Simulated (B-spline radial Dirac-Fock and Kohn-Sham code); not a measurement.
Energy-loss ionisation edge M1 of Th

System: the Th atom, configuration [Rn] 6d2 7s2. Calculated with a radial B-spline solver, using the first Born approximation with generalised oscillator strengths from a Dirac-Hartree-Slater potential (longitudinal and transverse terms; continuum final states only, so no white lines or fine structure). The edge is taken at 5182.0 eV (tabulated value).

Edge shape dσ/dE in barn per eV:

```
E − edge (eV)  120 kV, 50 mrad  120 kV, 100 mrad  200 kV, 5 mrad
            1           0.0333            0.0582         0.00144
            3           0.0328            0.0586         0.00139
            6           0.0323            0.0598         0.00135
           10           0.0321            0.0612         0.00132
           15           0.0320            0.0618         0.00130
           20           0.0320            0.0619         0.00130
           30           0.0321            0.0618         0.00131
           40           0.0319            0.0615         0.00130
           50           0.0316            0.0610         0.00129
           65           0.0313            0.0604         0.00127
           80           0.0311            0.0600         0.00126
          100           0.0307            0.0593         0.00124
          125           0.0302            0.0584         0.00121
          150           0.0297            0.0576         0.00119
          200           0.0288            0.0559         0.00114
          250           0.0279            0.0543         0.00110
          300           0.0271            0.0528         0.00106
```

For the first setting the maximum lies 1 eV above the edge. The intensity 300 eV above the edge is 81 % of the maximum.
